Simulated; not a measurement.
**Molecular dynamics of Si16H4CO**

input.yaml

```yaml
accuracy: low
crystal:
  lattice:
    - [7.67918, 0.0, 0.0]
    - [3.83959, 6.650365, 0.0]
    - [0.0, 0.0, 19.418765]
  atoms:
    - { symbol: H, position: [0.1666667, 0.1666667, 0.0514966] }
    - { symbol: H, position: [0.6666667, 0.1666667, 0.0514966] }
    - { symbol: H, position: [0.1666667, 0.6666667, 0.0514966] }
    - { symbol: H, position: [0.6666667, 0.6666667, 0.0514966] }
    - { symbol: Si, position: [0.1666667, 0.1666667, 0.1287415] }
    - { symbol: Si, position: [0.6666667, 0.1666667, 0.1287415] }
    - { symbol: Si, position: [0.1666667, 0.6666667, 0.1287415] }
    - { symbol: Si, position: [0.6666667, 0.6666667, 0.1287415] }
    - { symbol: Si, position: [-0.1666667, 0.3333333, 0.1691021] }
    - { symbol: Si, position: [0.3333333, 0.3333333, 0.1691021] }
    - { symbol: Si, position: [-0.1666667, 0.8333333, 0.1691021] }
    - { symbol: Si, position: [0.3333333, 0.8333333, 0.1691021] }
    - { symbol: Si, position: [-0.1666667, 0.3333333, 0.2901838] }
    - { symbol: Si, position: [0.3333333, 0.3333333, 0.2901838] }
    - { symbol: Si, position: [-0.1666667, 0.8333333, 0.2901838] }
    - { symbol: Si, position: [0.3333333, 0.8333333, 0.2901838] }
    - { symbol: Si, position: [0.0, 0.0, 0.3305444] }
    - { symbol: Si, position: [0.5, 0.0, 0.3305444] }
    - { symbol: Si, position: [0.0, 0.5, 0.3305444] }
    - { symbol: Si, position: [0.5, 0.5, 0.3305444] }
    - { symbol: C, position: [0.85097, 0.0796373, 0.5350762] }
    - { symbol: O, position: [0.85097, 0.0796373, 0.5948123] }
basis:
  ecutwfc: 420.0
kpoints:
  mp_grid: { grid: [2, 2, 1] }
hamiltonian:
  xc: lda
  pseudopotentials: { kind: paw, paw: { folder: soft_1 } }
scf:
  occupations: { method: fermi_dirac, width: 0.05 }
  lower_state_search: "off"
md:
  timestep: 0.75
  n_steps: 210
  ensemble: nve
  initial_velocities: zero
  seed: 19520
  initial_site_velocities:
    - { site: 20, velocity: [0.0, 0.0, -0.032147] }
    - { site: 21, velocity: [0.0, 0.0, -0.032147] }
  constraints: [{ sites: [0, 1, 2, 3, 4, 5, 6, 7] }]
```

Command:

```bash
$ dft run input.yaml --threads 1 --pin off --max-ram 3072MiB --backend cpu --events-out ev --progress --plain --runs-dir out
```

It starts from an unrelaxed structure (largest force component 3.64 eV/Å).

Output, in part (step lines):

```
md step     0: t =     0.00 fs  T =   828.9 K  F+E_penalty+E_count = -10588.54830493 eV  E_kin = 1.500040 eV  conserved = -10587.04826535 eV  (17 SCF iters)
md step     1: t =     0.75 fs  T =   832.9 K  F+E_penalty+E_count = -10588.55559860 eV  E_kin = 1.507239 eV  conserved = -10587.04835951 eV  (9 SCF iters)
md step     2: t =     1.50 fs  T =   842.0 K  F+E_penalty+E_count = -10588.57231560 eV  E_kin = 1.523695 eV  conserved = -10587.04862066 eV  (9 SCF iters)
md step     3: t =     2.25 fs  T =   853.9 K  F+E_penalty+E_count = -10588.59430235 eV  E_kin = 1.545303 eV  conserved = -10587.04899946 eV  (10 SCF iters)
md step     4: t =     3.00 fs  T =   865.5 K  F+E_penalty+E_count = -10588.61567458 eV  E_kin = 1.566284 eV  conserved = -10587.04939031 eV  (10 SCF iters)
md step     5: t =     3.75 fs  T =   873.6 K  F+E_penalty+E_count = -10588.63047469 eV  E_kin = 1.580813 eV  conserved = -10587.04966162 eV  (4 SCF iters)
md step     6: t =     4.50 fs  T =   875.9 K  F+E_penalty+E_count = -10588.63474845 eV  E_kin = 1.585064 eV  conserved = -10587.04968469 eV  (4 SCF iters)
md step     7: t =     5.25 fs  T =   872.6 K  F+E_penalty+E_count = -10588.62849020 eV  E_kin = 1.579091 eV  conserved = -10587.04939892 eV  (5 SCF iters)
[... lines left out ...]
md step   210: t =   157.50 fs  T =   445.2 K  F+E_penalty+E_count = -10587.85411204 eV  E_kin = 0.805645 eV  conserved = -10587.04846721 eV  (7 SCF iters)
```

The steps, from the saved trajectory:

```csv
time (fs),T (K),potential energy less start (eV),conserved less start (meV/atom)
0,829,0.000,0.00
5.25,873,-0.080,-0.05
10.5,916,-0.159,-0.06
15.75,933,-0.189,-0.01
21,993,-0.297,-0.04
26.25,1040,-0.383,-0.07
31.5,1035,-0.372,-0.01
36.75,1070,-0.437,-0.03
42,1127,-0.541,-0.06
47.25,1154,-0.589,-0.01
52.5,1239,-0.742,-0.03
57.75,1347,-0.938,-0.06
63,1411,-1.054,-0.01
68.25,1517,-1.246,-0.05
73.5,1538,-1.285,-0.06
78.75,1394,-1.023,-0.05
84,1096,-0.484,-0.06
89.25,844,-0.027,0.02
94.5,993,-0.299,-0.06
99.75,1082,-0.458,-0.03
105,1157,-0.596,-0.05
110.25,1170,-0.618,-0.03
115.5,1207,-0.684,-0.02
120.75,1278,-0.813,-0.04
126,1322,-0.892,-0.02
131.25,1312,-0.875,-0.07
136.5,1134,-0.552,-0.02
141.75,970,-0.257,-0.07
147,703,0.228,-0.01
152.25,552,0.500,-0.04
157.5,445,0.694,-0.01
```

All steps were run. The conserved energy stayed within 0.08 meV per atom of its start (net change -0.0092 meV per atom), so the integration is sound. A run of 0.16 ps of so small a system gives no equilibrium averages. Limits of this set-up: coarse k mesh, slab without dipole correction, no dispersion correction for a molecule that may bind weakly, PAW files made for another functional, low accuracy level.

Mean squared displacements from the first frame to the last: H 0.00 Å², Si 0.30 Å², C 11.20 Å², O 15.03 Å².

Last frame:

```xyz
22
Lattice="7.6792 0.0000 0.0000 3.8396 6.6504 0.0000 0.0000 0.0000 19.4188" Properties=species:S:1:pos:R:3
H 1.920 1.108 1.000
H 5.759 1.108 1.000
H 3.840 4.434 1.000
H 7.679 4.434 1.000
Si 1.920 1.108 2.500
Si 5.759 1.108 2.500
Si 3.840 4.434 2.500
Si 7.679 4.434 2.500
Si -0.016 2.267 2.948
Si 3.829 2.231 3.122
Si 1.875 5.524 2.973
Si 5.740 5.548 3.454
Si 0.063 2.160 5.196
Si 3.919 2.179 5.317
Si 2.004 5.524 5.216
Si 6.038 5.366 5.897
Si 0.297 -0.170 4.717
Si 4.213 0.173 6.402
Si 1.987 3.287 5.687
Si 5.812 2.920 6.399
C 5.228 1.419 7.596
O 6.326 0.845 7.721
```

Run time: 29 min on 1 thread of Arm Neoverse V1, with other jobs on the host, peak memory 1 GiB.
